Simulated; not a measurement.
Values are calculated unless marked as measured or tabulated.
Np, configuration [Rn] 5f4 6d1 7s2. Level of theory: Dirac Kohn-Sham, PBE, spin-unpolarised, spherical densities, finite nucleus; open shells fill j = l - 1/2 first; Fermi nuclear charge, rms radius 5.7436 fm (a radial shooting solver on a logarithmic mesh with Libxc functionals).

Unscreened Slater integrals over Kohn-Sham orbitals (eV). Large and small components are both included. Empty in this configuration: 5f7/2.

\begin{tabular}{lr}
integral & value \\ \hline
F0(6d3/2,6d3/2) & 7.8834 \\
F2(6d3/2,6d3/2) & 3.9709 \\
F0(6d3/2,7s1/2) & 6.7155 \\
G2(6d3/2,7s1/2) & 2.6090 \\
F0(6d3/2,5f5/2) & 9.9986 \\
F2(6d3/2,5f5/2) & 3.2125 \\
G1(6d3/2,5f5/2) & 2.1503 \\
G3(6d3/2,5f5/2) & 1.5062 \\
F0(6d3/2,6p3/2) & 9.5744 \\
F2(6d3/2,6p3/2) & 4.3123 \\
G1(6d3/2,6p3/2) & 4.7373 \\
G3(6d3/2,6p3/2) & 2.9234 \\
F0(6d3/2,5f7/2) & 9.9407 \\
F2(6d3/2,5f7/2) & 3.2820 \\
G3(6d3/2,5f7/2) & 1.6007 \\
G5(6d3/2,5f7/2) & 1.1693 \\
F0(7s1/2,7s1/2) & 6.0991 \\
F0(7s1/2,5f5/2) & 7.7137 \\
G3(7s1/2,5f5/2) & 0.50560 \\
F0(7s1/2,6p3/2) & 7.5120 \\
G1(7s1/2,6p3/2) & 0.82701 \\
F0(7s1/2,5f7/2) & 7.6869 \\
G3(7s1/2,5f7/2) & 0.55016 \\
F0(5f5/2,5f5/2) & 17.876 \\
F2(5f5/2,5f5/2) & 8.6851 \\
F4(5f5/2,5f5/2) & 5.6008 \\
F0(5f5/2,6p3/2) & 14.657 \\
F2(5f5/2,6p3/2) & 6.5409 \\
G2(5f5/2,6p3/2) & 4.5154 \\
G4(5f5/2,6p3/2) & 3.2848 \\
F0(5f5/2,5f7/2) & 17.575 \\
F2(5f5/2,5f7/2) & 8.5135 \\
F4(5f5/2,5f7/2) & 5.4828 \\
G2(5f5/2,5f7/2) & 8.5039 \\
G4(5f5/2,5f7/2) & 5.4780 \\
G6(5f5/2,5f7/2) & 3.9946 \\
F0(6p3/2,6p3/2) & 13.188 \\
F2(6p3/2,6p3/2) & 7.1864 \\
F0(6p3/2,5f7/2) & 14.496 \\
F2(6p3/2,5f7/2) & 6.5501 \\
G2(6p3/2,5f7/2) & 4.6427 \\
G4(6p3/2,5f7/2) & 3.3569 \\
F0(5f7/2,5f7/2) & 17.286 \\
F2(5f7/2,5f7/2) & 8.3553 \\
F4(5f7/2,5f7/2) & 5.3754 \\
F6(5f7/2,5f7/2) & 3.9176 \\
\end{tabular}

Timing: the calculation behind this took 0.3 s of wall time on one thread (processor not recorded).
